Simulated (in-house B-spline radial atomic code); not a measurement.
Ra²⁺. Computed with a B-spline radial atomic code. Model: non-relativistic spherical atom: semilocal Troullier-Martins pseudo-atom, one channel per l, against all electrons, high spin, G0W0 and RPA with empty states to l = 8, local potential for every l without a channel, a model core (radius 0 = none) keeps its share of the functional.

The core holds an angular momentum without a channel of its own, so the local potential lets valence electrons into it.

Without relativity these are model numbers for so heavy an element.

What the tables leave out is listed at the end.

The pseudopotential gives back the lowest level of each angular momentum of its own functional in the configuration it was made in; a second state of the same l is only approximately right. Exact exchange, RPA and GW see the smooth pseudo-orbitals and miss the exchange with the core, for which the functional's share stands in. The column with an uncorrelated core keeps all orbitals and exact exchange, and so separates missing core correlation from pseudisation. Only the three outermost levels and the lowest empty one were computed. RPA here is direct RPA, with no exchange kernel, and its energies carry an (l + 1/2)⁻⁴ tail. A hybrid on a potential with a model core restores only its own semilocal share of the core's exchange.

Command:
```bash
python run_psgw.py task.json out
```
Settings (lengths in bohr, energies in hartree):
```
Z                      88
electrons              86
configuration          [Xe] 4f14 5d10 6s2 6p6
generated_in           [Rn] 7s2
functional             pbe,pbe
core_shells            14
radius_factor          1.3
core_correction        True
```

Run time, properties included: 34 s on 1 thread of Arm Neoverse N1, on a shared host.

Given: made with PBE; model core radius 1.543 bohr; local radius 2.62 bohr; mean-field start PBE.

Valence shells of the generating configuration: 6p, 7s.

Channel: s 3.4, p 2.482, d 3.4 (radii in bohr).

Computed: largest level miss in the spin-unpolarised generating configuration 0 eV; valence RPA correlation energy all-electron orbitals -0.23559 hartree; valence RPA correlation energy pseudo -0.34277 hartree; all-electron RPA polarisability, core included 13.183 bohr³.

| level | occupied | mean-field all-electron (eV) | mean-field pseudo minus all (eV) | G0W0 all-electron (eV) | G0W0 uncorrelated core minus all (eV) | G0W0 pseudo minus all (eV) | exchange self-energy all-electron (eV) | exchange self-energy pseudo (eV) |
| --- | --- | --- | --- | --- | --- | --- | --- | --- |
| 6p | 1 | -28.3 | 0.024 | -33.346 | 0.067 | 0.916 | -21.658 | -14.177 |
| 6d (empty) | 0 | -12.738 | 0.008 | -9.7695 | 0.294 | 0.253 | -5.6583 | -3.1214 |

Task: What is the pseudo-atom RPA polarisability?

Result: 13.764 bohr³.

Given: mean-field start PBE0.

Computed: valence RPA correlation energy all-electron orbitals -0.21593 hartree; valence RPA correlation energy pseudo -0.32021 hartree; pseudo-atom RPA polarisability 13.584 bohr³.

```
     level  occupied  mean-field all-electron (eV)  mean-field pseudo minus all (eV)  G0W0 all-electron (eV)  G0W0 uncorrelated core minus all (eV)  G0W0 pseudo minus all (eV)  exchange self-energy all-electron (eV)  exchange self-energy pseudo (eV)
        6p         1                       -29.769                             0.822                 -33.501                                  0.091                       1.348                                 -21.612                           -14.007
6d (empty)         0                        -11.79                             0.008                 -9.6739                                   0.28                        0.16                                 -5.3714                           -3.0096
```

Task: What is the all-electron RPA polarisability, core included?

Result: 12.108 bohr³.

Among the listed levels the largest G0W0 shift of the pseudo-atom is +1.35 eV, for 6p on the PBE0 start, while leaving the core uncorrelated moves that level by +0.09 eV. So pseudisation and the lost core exchange, not the missing core correlation, make the error. Not in the tables (levels of low weight, unsolved or above zero; the highest and the empty levels are kept at any weight): no Hartree-Fock pseudo-atom is run with a model core.
